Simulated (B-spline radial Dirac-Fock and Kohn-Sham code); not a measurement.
Auger decay of the M5 hole in Sg⁶⁺

System: the Sg⁶⁺ ion in the configuration [Rn] 5f14 (predicted ground configuration).

These are calculated numbers from a B-spline atomic structure program; the model is one-electron (LDA, Dirac) transition rates at Dirac-Fock energies. Kinetic energies are configuration averages from the vacuum level; the two-hole energies are estimated from single-hole states.

| transition | kinetic energy (eV) | width (meV) | share (%) |
| --- | --- | --- | --- |
| M5-N1N5 | 1473.5 | 148 | 2.9 |
| M5-N2N5 | 1697.1 | 145 | 2.9 |
| M5-N1N7 | 1956.3 | 97.2 | 1.9 |
| M5-N2N7 | 2180.9 | 75.7 | 1.5 |
| M5-N3N5 | 2234.9 | 195 | 3.9 |
| M5-N4N5 | 2579.5 | 287 | 5.7 |
| M5-N5N5 | 2671.5 | 310 | 6.1 |
| M5-N4N7 | 3064.1 | 178 | 3.5 |
| M5-N5N6 | 3130.2 | 283 | 5.6 |
| M5-N5N7 | 3158.6 | 459 | 9.1 |
| M5-N5O2 | 3429.3 | 37.5 | 0.7 |
| M5-N5O3 | 3574.7 | 51.4 | 1.0 |
| M5-N6N7 | 3613.8 | 846 | 16.8 |
| M5-N7N7 | 3640.8 | 573 | 11.3 |
| M5-N4O5 | 3650.7 | 41.4 | 0.8 |
| M5-N5O4 | 3719.6 | 63.4 | 1.3 |
| M5-N5O5 | 3741.9 | 113 | 2.2 |
| M5-N5O6 | 3911.5 | 42.2 | 0.8 |
| M5-N5O7 | 3915.5 | 64.5 | 1.3 |
| M5-N6O5 | 4202.3 | 38.1 | 0.8 |
| M5-N7O5 | 4227.8 | 77.7 | 1.5 |
| M5-N6O7 | 4376.2 | 89.7 | 1.8 |
| M5-N7O6 | 4397.6 | 114 | 2.2 |
| M5-N7O7 | 4401.8 | 139 | 2.8 |

The listed channels hold 88 % of the non-radiative rate. Summed by principal shells, of 5.05 eV in all: MNN 74.7 %, MNO 22.7 %, MOO 1.7 %, MNP 0.8 %.
